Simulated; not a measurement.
Ionisation ladder of platinum, from Pt51+ to Pt60+. Each ion is in the ground configuration listed by NIST, and IE = E(next ion) - E(this ion). Method: scalar-relativistic Kohn-Sham, SCAN, spin-polarised, spherical densities, finite nucleus; open shells are filled with parallel spins first (spin-orbit coupling, left out, can overturn this in heavy ions); meta-GGA in the generalised Kohn-Sham scheme; Fermi nuclear charge, rms radius 5.427 fm; computed with a radial shooting solver on a logarithmic mesh with Libxc functionals.

[
 {"species": "Pt51+", "configuration": "[Ar] 3d9", "E (hartree)": "-16373.0587", "IE, Delta-SCF (eV)": "4885.1", "<r> HOMO (bohr)": "0.164", "IE, NIST (eV)": "4839", "kind": "theory", "error (eV)": "+46.1"},
 {"species": "Pt52+", "configuration": "[Ar] 3d8", "E (hartree)": "-16193.5346", "IE, Delta-SCF (eV)": "5019.9", "<r> HOMO (bohr)": "0.163", "IE, NIST (eV)": "4980", "kind": "theory", "error (eV)": "+39.9"},
 {"species": "Pt53+", "configuration": "[Ar] 3d7", "E (hartree)": "-16009.0585", "IE, Delta-SCF (eV)": "5154.9", "<r> HOMO (bohr)": "0.162", "IE, NIST (eV)": "5128", "kind": "theory", "error (eV)": "+26.9"},
 {"species": "Pt54+", "configuration": "[Ar] 3d6", "E (hartree)": "-15819.6192", "IE, Delta-SCF (eV)": "5290.1", "<r> HOMO (bohr)": "0.160", "IE, NIST (eV)": "5270", "kind": "theory", "error (eV)": "+20.1"},
 {"species": "Pt55+", "configuration": "[Ar] 3d5", "E (hartree)": "-15625.2117", "IE, Delta-SCF (eV)": "5478.9", "<r> HOMO (bohr)": "0.159", "IE, NIST (eV)": "5410", "kind": "theory", "error (eV)": "+68.9"},
 {"species": "Pt56+", "configuration": "[Ar] 3d4", "E (hartree)": "-15423.8672", "IE, Delta-SCF (eV)": "5621.2", "<r> HOMO (bohr)": "0.158", "IE, NIST (eV)": "5654", "kind": "theory", "error (eV)": "-32.8"},
 {"species": "Pt57+", "configuration": "[Ar] 3d3", "E (hartree)": "-15217.2916", "IE, Delta-SCF (eV)": "5763.9", "<r> HOMO (bohr)": "0.157", "IE, NIST (eV)": "5800", "kind": "theory", "error (eV)": "-36.1"},
 {"species": "Pt58+", "configuration": "[Ar] 3d2", "E (hartree)": "-15005.4704", "IE, Delta-SCF (eV)": "5906.9", "<r> HOMO (bohr)": "0.156", "IE, NIST (eV)": "5959", "kind": "theory", "error (eV)": "-52.1"},
 {"species": "Pt59+", "configuration": "[Ar] 3d1", "E (hartree)": "-14788.3964", "IE, Delta-SCF (eV)": "6049.8", "<r> HOMO (bohr)": "0.155", "IE, NIST (eV)": "6106", "kind": "theory", "error (eV)": "-56.2"},
 {"species": "Pt60+", "configuration": "[Ar]", "E (hartree)": "-14566.0687", "IE, Delta-SCF (eV)": "6658.5", "<r> HOMO (bohr)": "0.173", "IE, NIST (eV)": "6517", "kind": "theory", "error (eV)": "+141.5"}
]

Reference values: NIST Atomic Spectra Database (exp. = measured, semi-emp. = semi-empirical, theory = theoretical value adopted there). The ionisation energy per charge of the ion left behind rises most, in proportion, at Pt60+ ([Ar]), from 100.83 to 109.16 eV. Open shells are spherical and high-spin; term and fine-structure splittings are not resolved. Spin-orbit splitting is averaged out at the scalar-relativistic level.

Timing: 11 timed runs behind this needed 0.11 to 3.6 s of wall time each (median 0.12 s), on one thread (processor not recorded).
